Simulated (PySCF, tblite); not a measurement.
Isomers of [C6H9NO2]+ (charge +1 and doublet state), one GFN2-xTB conformer each. Single-point energies are computed at B3LYP/pcH-1 (PySCF, gas phase, no added dispersion term), electronic only. GFN2-xTB treats the open shell by occupation alone, and not every SCF solution was tested for stability.

| SMILES | GFN2-xTB relative energy (kJ/mol) |
| --- | --- |
| C/C=N/C(=[O+])CCC=O | 0.0 |
| CO[C@H](C)[C]1C=NO[CH+]1 | 86.2 |

Conformers: `[CH3:1]/[CH:2]=[N:3]/[C:4](=[O+:5])[CH2:6][CH2:7][CH:8]=[O:9]` (charge +1 and doublet state) with C2–N3–C4–O5 76°, N3–C4–C6–C7 -135°, C4–C6–C7–C8 -43°, C6–C7–C8–O9 -158°; `[CH3:1][O:2][C@H:3]([CH3:4])[C:5]1[CH:6]=[N:7][O:8][CH+:9]1` (charge +1 and doublet state) with C1–O2–C3–C4 -88°, O2–C3–C5–C6 -150°.

Question: What does B3LYP/pcH-1 give for the same structures?

Answer: 
| SMILES | B3LYP/pcH-1 E (Eh) | B3LYP/pcH-1 (kJ/mol) | GFN2-xTB (kJ/mol) | point group |
| --- | --- | --- | --- | --- |
| C/C=N/C(=[O+])CCC=O | -438.94994 | 0.0 | 0.0 | C1 |
| CO[C@H](C)[C]1C=NO[CH+]1 | -438.86679 | 218.3 | 86.2 | C1 |

Both levels put the same isomer lowest. As drawn, the higher has an N–O linkage, which the lower lacks.

Question: What happens when harmonic zero-point energies from GFN2-xTB frequencies are added?

Answer: 
| SMILES | ZPE (kJ/mol) | electronic (kJ/mol) | with ZPE (kJ/mol) |
| --- | --- | --- | --- |
| C/C=N/C(=[O+])CCC=O | 360.0 | 0.0 | 0.0 |
| CO[C@H](C)[C]1C=NO[CH+]1 | 367.6 | 218.3 | 225.9 |

The zero-point energies span 7.6 kJ/mol. The order is unchanged.

Wall time of the runs with 18 atoms in the input: PySCF (2 runs), 2.4 to 2.8 min each. They ran on one thread of Arm Neoverse N1 or Arm Neoverse V1. The hosts were shared, so the times are rough.
